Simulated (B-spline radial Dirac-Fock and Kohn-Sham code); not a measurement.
What relativity does to the binding energies of Bh³⁵⁺

System: Bh³⁵⁺, [Xe] 4f14 5d4 (predicted ground configuration).

Both columns are ΔSCF binding energies of the configuration average from a radial finite-basis atomic code: non-relativistic Hartree-Fock with a point nucleus, and Dirac-Fock with a finite nucleus and the Coulomb interaction alone, averaged over the two j levels with weights 2j+1.

| shell | Hartree-Fock (eV) | Dirac-Fock (eV) | shift (eV) | shift (%) |
| --- | --- | --- | --- | --- |
| 1s | 139311.3 | 171259.9 | +31948.56 | +22.93 |
| 2s | 26008.9 | 35122.8 | +9113.91 | +35.04 |
| 2p | 25292.9 | 28493.3 | +3200.42 | +12.65 |
| 3s | 7773.5 | 10187.8 | +2414.23 | +31.06 |
| 3p | 7414.4 | 8356.7 | +942.31 | +12.71 |
| 3d | 6750.8 | 6727.9 | -22.84 | -0.34 |
| 4s | 2930.6 | 3647.7 | +717.03 | +24.47 |
| 4p | 2754.3 | 3031.9 | +277.56 | +10.08 |
| 4d | 2425.9 | 2422.7 | -3.29 | -0.14 |
| 4f | 1969.0 | 1902.0 | -67.02 | -3.40 |
| 5s | 1411.2 | 1647.8 | +236.57 | +16.76 |
| 5p | 1324.8 | 1416.0 | +91.24 | +6.89 |
| 5d | 1179.1 | 1179.9 | +0.79 | +0.07 |

Relativity binds 1s, 2s, 2p, 3s, 3p, 4s, 4p, 5s, 5p, 5d more strongly, among those listed most of all 2s in relative terms, and 3d, 4d, 4f more weakly, because the contracted s and p shells screen the nucleus better.

Values without a named source are computed, but for edge energies of neutral atoms, which are taken from tables.
